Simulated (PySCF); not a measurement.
Planning calculations on `[AlH2-]([CH3])[O+](CF)C` (16 atoms, 58 electrons) with PySCF and density fitting. Hardware: one thread of an x86-64 server, on a shared host. Times on a shared machine are rough. SCF iterations of a TDDFT job count the ground state alone. Geometry: PBE0-D3(BJ)/def2-SVP.

Species: C₃H₁₀AlFO.
Numbering: `[CH3:1][AlH2-:2][O+:3]([CH3:4])[CH2:5][F:6]` (hydrogens: H7, H8, H9 on C1; H10, H11 on Al2; H12, H13, H14 on C4; H15, H16 on C5)

```
                                        job  basis functions     grid  SCF iterations             other work
               NMR shieldings, LDA/pcSseg-1              159  level 2              13  0 response iterations
              NMR shieldings, OPBE/pcSseg-1              159  level 2              15  0 response iterations
               NMR shieldings, PBE/pcSseg-1              159  level 2              14  0 response iterations
              NMR shieldings, BP86/pcSseg-1              159  level 2              14  0 response iterations
                NMR shieldings, HF/pcSseg-1              159  level 2              10  7 response iterations
              NMR shieldings, BLYP/pcSseg-1              159  level 2              14  0 response iterations
geometry optimisation, PBE0-D3(BJ)/def2-SVP              138  level 1              50            8 gradients
```

Q: Sort the jobs into tiers of rough cost, cheapest first; a new tier starts where the time jumps by half or more.

A: 
- about 7 core-seconds: NMR shieldings, HF/pcSseg-1
- about 17 to 24 core-seconds: NMR shieldings, LDA/pcSseg-1; NMR shieldings, PBE/pcSseg-1; NMR shieldings, BLYP/pcSseg-1; NMR shieldings, BP86/pcSseg-1; NMR shieldings, OPBE/pcSseg-1
- about 50 core-seconds: geometry optimisation, PBE0-D3(BJ)/def2-SVP

Within a tier the order means little. The dearest job ran the most SCF iterations (50 against 10 for the cheapest). Dearest over cheapest: a factor of about 7.

Q: What do these jobs cost together, and what share goes to the dearest?

A: About 2.8 core-minutes, of which geometry optimisation, PBE0-D3(BJ)/def2-SVP takes about 30 %.
